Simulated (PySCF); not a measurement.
Isomers of C7H13FOSi.

All values: PBE0/pcSseg-1 (PySCF) at GFN2-xTB geometries, gas phase, one conformer each.

Question: Rank by HOMO energy, highest first.
A. `[F:1]/[CH:2]=[CH:3]\[O:4][SiH2:5][CH2:6][CH:7]1[CH2:8][CH2:9][CH2:10]1` with C2–C3–O4–Si5 -1°, C3–O4–Si5–C6 -179°, O4–Si5–C6–C7 -58°, Si5–C6–C7–C8 -174°, C6–C7–C8–C9 131°, C7–C8–C9–C10 -11°, C8–C9–C10–C7 11°, C6–C7–C10–C9 -131°
B. `[CH3:1][C:2]([CH3:3])([CH3:4])/[C:5]([SiH3:6])=[CH:7]\[C:8](=[O:9])[F:10]` with C5–C7–C8–O9 10°
C. `[CH2:1]=[C:2]([CH3:3])/[CH:4]=[C:5](\[CH2:6][CH2:7][F:8])[SiH2:9][OH:10]` with C1–C2–C4–C5 48°, C4–C5–C6–C7 -105°, C5–C6–C7–F8 -76°, C4–C5–Si9–O10 -168°, C5–Si9–O10–H -59°
D. `[CH3:1][C@@:2]1([C:3](=[O:4])[F:5])[CH2:6][CH2:7][C@@H:8]([SiH3:9])[CH2:10]1` with C1–C2–C3–O4 -122°, C1–C2–C6–C7 121°, C2–C6–C7–C8 26°, C6–C7–C8–Si9 -165°, C7–C8–C10–C2 40°
E. `[CH3:1]/[C:2]([C:3](=[O:4])[F:5])=[C:6](\[SiH3:7])[CH:8]([CH3:9])[CH3:10]` with C1–C2–C3–O4 165°, C2–C6–C8–C9 -112°
F. `[CH2:1]=[C:2]([CH3:3])/[CH:4]=[C:5](\[CH3:6])[O:7][SiH2:8][CH2:9][F:10]` with C1–C2–C4–C5 -177°, C4–C5–O7–Si8 4°, C5–O7–Si8–C9 66°, O7–Si8–C9–F10 169°

Answer: F (-6.12 eV), A (-6.80 eV), C (-6.96 eV), E (-7.86 eV), B (-8.30 eV), D (-8.56 eV).

Question: Rank by the highest Hirshfeld charge on any atom, lowest value first.
A. `[CH3:1]/[C:2](=[C:3](\[SiH3:4])[C:5](=[O:6])[F:7])[CH:8]([CH3:9])[CH3:10]` with C2–C3–C5–O6 -36°, C1–C2–C8–C9 -65°
B. `[CH2:1]=[CH:2][C@@:3]1([C@@H:4]([F:5])[O:6][CH3:7])[CH2:8][CH2:9][SiH2:10]1` with C1–C2–C3–C4 -171°, C2–C3–C4–F5 70°, C3–C4–O6–C7 172°, C2–C3–C8–C9 130°, C3–C8–C9–Si10 -8°, C8–C9–Si10–C3 7°, C2–C3–Si10–C9 -127°
C. `[CH2:1]=[C:2]([CH3:3])/[CH:4]=[C:5](\[CH2:6][CH2:7][F:8])[SiH2:9][OH:10]` with C1–C2–C4–C5 48°, C4–C5–C6–C7 -105°, C5–C6–C7–F8 -76°, C4–C5–Si9–O10 -168°, C5–Si9–O10–H -59°
D. `[CH2:1]=[C:2]([CH3:3])/[CH:4]=[C:5](\[CH3:6])[O:7][SiH2:8][CH2:9][F:10]` with C1–C2–C4–C5 -177°, C4–C5–O7–Si8 4°, C5–O7–Si8–C9 66°, O7–Si8–C9–F10 169°
E. `[CH2:1]=[CH:2][C:3](=[O:4])[Si@@H:5]([F:6])[C:7]([CH3:8])([CH3:9])[CH3:10]` with C1–C2–C3–O4 -172°, C2–C3–Si5–F6 47°
F. `[CH3:1][CH:2]([CH3:3])[C@@H:4]1[CH2:5][C@:6]1([SiH3:7])[C:8](=[O:9])[F:10]` with C1–C2–C4–C5 147°, C5–C6–C8–O9 164°

Answer: A (+0.299 e), F (+0.312 e), B (+0.336 e), C (+0.382 e), D (+0.408 e), E (+0.425 e).

Question: Rank by dipole moment, highest first.
A. `[CH3:1][CH:2]([CH3:3])[C@@H:4]1[CH2:5][C@:6]1([SiH3:7])[C:8](=[O:9])[F:10]` with C1–C2–C4–C5 147°, C5–C6–C8–O9 164°
B. `[F:1]/[CH:2]=[CH:3]\[O:4][SiH2:5][CH2:6][CH:7]1[CH2:8][CH2:9][CH2:10]1` with C2–C3–O4–Si5 -1°, C3–O4–Si5–C6 -179°, O4–Si5–C6–C7 -58°, Si5–C6–C7–C8 -174°, C6–C7–C8–C9 131°, C7–C8–C9–C10 -11°, C8–C9–C10–C7 11°, C6–C7–C10–C9 -131°
C. `[CH2:1]=[CH:2][C:3](=[O:4])[Si@@H:5]([F:6])[C:7]([CH3:8])([CH3:9])[CH3:10]` with C1–C2–C3–O4 -172°, C2–C3–Si5–F6 47°
D. `[CH2:1]=[C:2]([CH3:3])/[CH:4]=[C:5](\[CH3:6])[O:7][SiH2:8][CH2:9][F:10]` with C1–C2–C4–C5 -177°, C4–C5–O7–Si8 4°, C5–O7–Si8–C9 66°, O7–Si8–C9–F10 169°
E. `[CH3:1][C@@:2]1([C:3](=[O:4])[F:5])[CH2:6][CH2:7][C@@H:8]([SiH3:9])[CH2:10]1` with C1–C2–C3–O4 -122°, C1–C2–C6–C7 121°, C2–C6–C7–C8 26°, C6–C7–C8–Si9 -165°, C7–C8–C10–C2 40°
F. `[OH:1][SiH2:2]/[C:3](=[CH:4]\[CH:5]1[CH2:6][CH2:7]1)[CH2:8][CH2:9][F:10]` with H–O1–Si2–C3 -55°, O1–Si2–C3–C4 -81°, C3–C4–C5–C6 151°, Si2–C3–C8–C9 -85°, C3–C8–C9–F10 63°

Answer: A (3.37 D), F (3.09 D), E (2.85 D), D (2.38 D), C (1.59 D), B (1.02 D).

All values together:

```csv
SMILES,μ (D),HOMO (eV),LUMO (eV),lowest IAO charge (e),highest IAO charge (e),lowest Hirshfeld charge (e),highest Hirshfeld charge (e)
CC(C)(C)/C([SiH3])=C\C(=O)F,3.43,-8.30,-2.30,-0.419 (C),+0.596 (Si),-0.192 (O),+0.321 (Si)
C/C(=C(\[SiH3])C(=O)F)C(C)C,4.00,-7.83,-1.66,-0.435 (C),+0.599 (Si),-0.221 (O),+0.299 (Si)
O[SiH2]/C(=C\C1CC1)CCF,3.09,-6.90,-0.48,-0.794 (O),+0.992 (Si),-0.315 (O),+0.375 (Si)
C[C@@H]1C[C@]12COC[C@@H](F)[SiH2]2,2.18,-7.42,0.60,-0.419 (C),+0.740 (Si),-0.142 (O),+0.328 (Si)
C[C@@]1(C(=O)F)CC[C@@H]([SiH3])C1,2.85,-8.56,-0.32,-0.414 (C),+0.608 (C),-0.216 (O),+0.314 (Si)
F/C=C\O[SiH2]CC1CCC1,1.02,-6.80,0.78,-0.575 (O),+0.993 (Si),-0.187 (O),+0.391 (Si)
C/C(C(=O)F)=C(\[SiH3])C(C)C,2.96,-7.86,-2.00,-0.422 (C),+0.589 (C),-0.209 (O),+0.312 (Si)
C=C[C@@]1([C@@H](F)OC)CC[SiH2]1,1.84,-6.85,0.05,-0.541 (C),+0.749 (Si),-0.166 (C),+0.336 (Si)
C=C(C)/C=C(\C)O[SiH2]CF,2.38,-6.12,-0.52,-0.591 (O),+0.999 (Si),-0.190 (O),+0.408 (Si)
C=CC(=O)[Si@@H](F)C(C)(C)C,1.59,-7.05,-2.18,-0.540 (F),+1.114 (Si),-0.202 (O/F),+0.425 (Si)
CC(C)[C@@H]1C[C@]1([SiH3])C(=O)F,3.37,-8.41,-0.55,-0.418 (C),+0.630 (Si),-0.221 (O),+0.312 (Si)
C=C(C)/C=C(\CCF)[SiH2]O,2.92,-6.96,-0.90,-0.794 (O),+1.011 (Si),-0.310 (O),+0.382 (Si)
```

Conformers: `[CH3:1][C:2]([CH3:3])([CH3:4])/[C:5]([SiH3:6])=[CH:7]\[C:8](=[O:9])[F:10]` with C5–C7–C8–O9 10°; `[CH3:1]/[C:2](=[C:3](\[SiH3:4])[C:5](=[O:6])[F:7])[CH:8]([CH3:9])[CH3:10]` with C2–C3–C5–O6 -36°, C1–C2–C8–C9 -65°; `[OH:1][SiH2:2]/[C:3](=[CH:4]\[CH:5]1[CH2:6][CH2:7]1)[CH2:8][CH2:9][F:10]` with H–O1–Si2–C3 -55°, O1–Si2–C3–C4 -81°, C3–C4–C5–C6 151°, Si2–C3–C8–C9 -85°, C3–C8–C9–F10 63°; `[CH3:1][C@@H:2]1[CH2:3][C@:4]12[CH2:5][O:6][CH2:7][C@@H:8]([F:9])[SiH2:10]2` with C1–C2–C3–C4 -112°, C2–C3–C4–C5 110°, C3–C4–C5–O6 -160°, C4–C5–O6–C7 -73°; `[CH3:1][C@@:2]1([C:3](=[O:4])[F:5])[CH2:6][CH2:7][C@@H:8]([SiH3:9])[CH2:10]1` with C1–C2–C3–O4 -122°, C1–C2–C6–C7 121°, C2–C6–C7–C8 26°, C6–C7–C8–Si9 -165°, C7–C8–C10–C2 40°; `[F:1]/[CH:2]=[CH:3]\[O:4][SiH2:5][CH2:6][CH:7]1[CH2:8][CH2:9][CH2:10]1` with C2–C3–O4–Si5 -1°, C3–O4–Si5–C6 -179°, O4–Si5–C6–C7 -58°, Si5–C6–C7–C8 -174°, C6–C7–C8–C9 131°, C7–C8–C9–C10 -11°, C8–C9–C10–C7 11°, C6–C7–C10–C9 -131°; `[CH3:1]/[C:2]([C:3](=[O:4])[F:5])=[C:6](\[SiH3:7])[CH:8]([CH3:9])[CH3:10]` with C1–C2–C3–O4 165°, C2–C6–C8–C9 -112°; `[CH2:1]=[CH:2][C@@:3]1([C@@H:4]([F:5])[O:6][CH3:7])[CH2:8][CH2:9][SiH2:10]1` with C1–C2–C3–C4 -171°, C2–C3–C4–F5 70°, C3–C4–O6–C7 172°, C2–C3–C8–C9 130°, C3–C8–C9–Si10 -8°, C8–C9–Si10–C3 7°, C2–C3–Si10–C9 -127°; `[CH2:1]=[C:2]([CH3:3])/[CH:4]=[C:5](\[CH3:6])[O:7][SiH2:8][CH2:9][F:10]` with C1–C2–C4–C5 -177°, C4–C5–O7–Si8 4°, C5–O7–Si8–C9 66°, O7–Si8–C9–F10 169°; `[CH2:1]=[CH:2][C:3](=[O:4])[Si@@H:5]([F:6])[C:7]([CH3:8])([CH3:9])[CH3:10]` with C1–C2–C3–O4 -172°, C2–C3–Si5–F6 47°; `[CH3:1][CH:2]([CH3:3])[C@@H:4]1[CH2:5][C@:6]1([SiH3:7])[C:8](=[O:9])[F:10]` with C1–C2–C4–C5 147°, C5–C6–C8–O9 164°; `[CH2:1]=[C:2]([CH3:3])/[CH:4]=[C:5](\[CH2:6][CH2:7][F:8])[SiH2:9][OH:10]` with C1–C2–C4–C5 48°, C4–C5–C6–C7 -105°, C5–C6–C7–F8 -76°, C4–C5–Si9–O10 -168°, C5–Si9–O10–H -59°.

Time and hardware: 12 timed runs behind this (PBE0/pcSseg-1 NMR shielding; inputs of 23 atoms) needed 46 s to 3.5 min of wall time each (median 66 s), on one thread of various Arm Neoverse and Intel Xeon processors (where recorded). Some hosts were shared with other jobs.
